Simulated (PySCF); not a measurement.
One of the candidates below gave these computed data.

All candidates are C7H10Ge.

* NMR, other nuclei: isotropic shieldings of nuclei other than C and H, by class: 1543 (1 Ge) ppm [GIAO KT2/pcSseg-1]
* Triplet: lowest triplet excitation (Tamm–Dancoff): 2.69 eV [TDA CAM-B3LYP/def2-SVPD]
* Dipole: 0.59 D [CAM-B3LYP/def2-SVPD]
* Rotational structure: rotational constants A, B, C: 5.789, 0.392, 0.370 GHz [PBE0-D3(BJ)/def2-SVP]
* UV, first state: lowest singlet excitation: 4.52 eV (274 nm, f = 0.815) [TDDFT CAM-B3LYP/def2-SVPD]
* 13C NMR: chemical shifts (computed TMS as zero) by class: 148.2 (1 C), 125.5 (1 C), 117.6 (1 C), 115.6 (1 C), 98.6 (1 C), 90.9 (1 C), 23.9 (1 C) ppm [GIAO KT2/pcSseg-1]
* Valence photoelectron: vertical ionisation energy: 8.09 eV [ΔSCF CAM-B3LYP/def2-SVPD]
* 1H NMR: chemical shifts (computed TMS as zero) by class: 6.05 (1 H), 6.05 (1 H), 5.74 (1 H), 5.52 (1 H), 4.16 (3 H), 2.28 (3 H) ppm [GIAO KT2/pcSseg-1]

The electronic properties come from PySCF, for the isolated species, density fitting. Levels stand in brackets. Geometry: PBE0-D3(BJ)/def2-SVP; no solvent, vibrations or thermal averaging. Relativistic effects, spin–orbit coupling among them, are left out although an element past zinc is present. Each NMR value is the plain mean over a class of atoms that symmetry, rotation or inversion makes alike.

Task: Which candidate is it?
A. `C=C(C)[C]1=CC=[CH][GeH2]1`
B. `CC#C[C@H]1C=C[CH2][GeH2]1`
C. `C=CC#C/C=[C](\C)[GeH3]`

Result: C. It is `C=CC#C/C=[C](\C)[GeH3]`. Numbering: `[CH2:1]=[CH:2][C:3]#[C:4]/[CH:5]=[C:6](\[CH3:7])[GeH3:8]`. 7 carbons fall into 7 classes; from least to most shielded: fully substituted alkene carbon [C6] (148.2 ppm), terminal =CH2 carbon [C1] (125.5 ppm), alkene CH carbon [C5] (117.6 ppm), alkene CH carbon [C2] (115.6 ppm), alkyne carbon [C3] (98.6 ppm), alkyne carbon [C4] (90.9 ppm), allylic carbon [C7] (23.9 ppm). Hydrogen classes from least to most shielded: 1 H on an alkene CH carbon, C5 (6.05 ppm), 1 H on an alkene CH carbon, C2 (6.05 ppm), 1 H on a terminal =CH2 carbon, C1 (5.74 ppm), 1 H on a terminal =CH2 carbon, C1 (5.52 ppm), 3 H on a germanium bonded to C and 3 H, Ge8 (4.16 ppm), 3 H on an allylic carbon, C7 (2.28 ppm, a mean of values up to 1.1 ppm apart in this geometry). The other shieldings belong to: 1543 ppm, germanium bonded to C and 3 H [Ge8]. S1 is mainly HOMO→LUMO (weight 0.92); the largest Löwdin shares of the orbital it empties are 0.18 on an alkyne carbon, 0.17 on an alkyne carbon, 0.17 on the fully substituted alkene carbon and 0.15 on the terminal =CH2 carbon, of the orbital it fills 0.18 on the terminal =CH2 carbon, 0.17 on the fully substituted alkene carbon and 0.12 on each of 2 atoms of one kind (alkene CH carbon). By its constants the optimised geometry is an asymmetric top. NMR values of atoms bound to Ge lack the spin–orbit term that these neighbours bring.

The others, at the same levels:
- `C=C(C)[C]1=CC=[CH][GeH2]1` fails: its computed lowest singlet excitation is 4.00 eV (310 nm, f = 0.213) (against 4.52 eV), rotational constant A is 2.507 GHz (against 5.789 GHz) and smallest rotational constant is 0.790 GHz (against 0.370 GHz).
- `CC#C[C@H]1C=C[CH2][GeH2]1` fails: its computed lowest singlet excitation is 6.01 eV (206 nm, f = 0.011) (against 4.52 eV), vertical ionisation energy is 8.59 eV (against 8.09 eV) and lowest triplet excitation (Tamm–Dancoff) is 4.33 eV (against 2.69 eV).

Each candidate is one conformer, not necessarily the lowest. The conformers computed, where there is a choice (atom-mapped SMILES and torsion angles):
- `[CH2:1]=[C:2]([CH3:3])[C:4]1=[CH:5][CH:6]=[CH:7][GeH2:8]1`: C1–C2–C4–C5 180°

The conformers of `CC#C[C@H]1C=C[CH2][GeH2]1` aren't listed.

Wall-clock times with 18 atoms in the input: KT2/pcSseg-1 NMR shielding, 45 s; PBE0-D3(BJ)/def2-SVP geometry optimisation (2 runs), 68 s to 3.7 min each; TDDFT CAM-B3LYP/def2-SVPD (3 runs), 3.1 to 13 min each. They ran on one thread of Arm Neoverse N1 (where recorded). This isn't a like-for-like benchmark. Some hosts were shared with other jobs.
